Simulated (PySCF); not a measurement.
C6H8, singlet, geometry from GFN2-xTB; M06L/STO-3G (PySCF).

Starting point, a job that works:

PySCF was given this input:
```python
from pyscf import gto, scf, dft

mol = gto.M(
    atom='''
C     0.334154   -1.320949    0.370251
C     1.346413   -0.526377    0.030314
C     1.121701    0.886668   -0.215467
C    -0.113014    1.353231   -0.386841
C    -1.292706    0.425692   -0.374388
C    -1.049167   -0.767555    0.550070
H     0.484302   -2.368487    0.586877
H     2.353911   -0.904353   -0.062995
H     1.982519    1.537378   -0.262315
H    -0.300205    2.395361   -0.600687
H    -1.456725    0.070233   -1.399832
H    -2.194820    0.957874   -0.067789
H    -1.797450   -1.540659    0.367281
H    -1.155821   -0.451608    1.595820
''',
    basis='sto-3g',
    charge=0,
    spin=0,
    verbose=4,
)

mf = dft.RKS(mol)
mf.xc = 'm06l'
mf.kernel()
mf.analyze()
```

It converges to -230.49870 Eh.

Edit:
```diff
     spin=0,
+    max_memory=4,
 )
```

Problem. What happens when this is run?

Solution. max_memory was typed in GB, but PySCF reads MB. The program accepts it and gives the same energy as the correct input, -230.49870 Eh, so here the slip does no harm.

Edit:
```diff
     atom='''
-C     0.334154   -1.320949    0.370251
-C     1.346413   -0.526377    0.030314
-C     1.121701    0.886668   -0.215467
-C    -0.113014    1.353231   -0.386841
-C    -1.292706    0.425692   -0.374388
-C    -1.049167   -0.767555    0.550070
-H     0.484302   -2.368487    0.586877
-H     2.353911   -0.904353   -0.062995
-H     1.982519    1.537378   -0.262315
-H    -0.300205    2.395361   -0.600687
-H    -1.456725    0.070233   -1.399832
-H    -2.194820    0.957874   -0.067789
-H    -1.797450   -1.540659    0.367281
-H    -1.155821   -0.451608    1.595820
+C     0.33415403   -1.32094912    0.37025126
+C     1.34641342   -0.52637671    0.03031447
+C     1.12170147    0.88666805   -0.21546712
+C    -0.11301375    1.35323081   -0.38684073
+C    -1.29270643    0.42569228   -0.37438804
+C    -1.04916727   -0.76755513    0.55007034
+H     0.48430172   -2.36848684    0.58687686
+H     0.48430172   -2.36848684    0.58687686
+H     2.35391142   -0.90435261   -0.06299487
+H     1.98251912    1.53737759   -0.26231479
+H    -0.30020542    2.39536091   -0.60068737
+H    -1.45672544    0.07023329   -1.39983198
+H    -2.19481983    0.95787436   -0.06778948
+H    -1.79744996   -1.54065932    0.36728094
+H    -1.15582054   -0.45160844    1.59581954
 ''',
```

Problem. What does the program do after this edit?

Solution. The line of atom 7 was pasted twice. The program stops before any SCF cycle: `RuntimeError: Electron number 45 and spin 0 are not consistent`.

Edit:
```diff
 mf = dft.RKS(mol)
-mf.xc = 'm06l'
+mf0 = mf
+mf = mf0.density_fit(auxbasis='def2-universal-jkfit')
+mf0.xc = 'm06l'
 mf.kernel()
```

Problem. What happens when this is run?

Solution. xc was set on the first object after density_fit() had made a second one. The run ends without an error, but with the wrong result: -228.40967 Eh against -230.49870 Eh for the correct input (2.09 Eh). Signs: functional in use LDA,VWN in place of m06l.

Edit:
```diff
 mf = dft.RKS(mol)
-mf.xc = 'm06l'
+mf.functional = 'm06l'
 mf.kernel()
```

Problem. What happens when this is run?

Solution. The functional was set on a name that is no attribute, so the default LDA ran. The run ends without an error, but with the wrong result: -228.40781 Eh against -230.49870 Eh for the correct input (2.09 Eh). Signs: functional in use LDA,VWN in place of m06l.
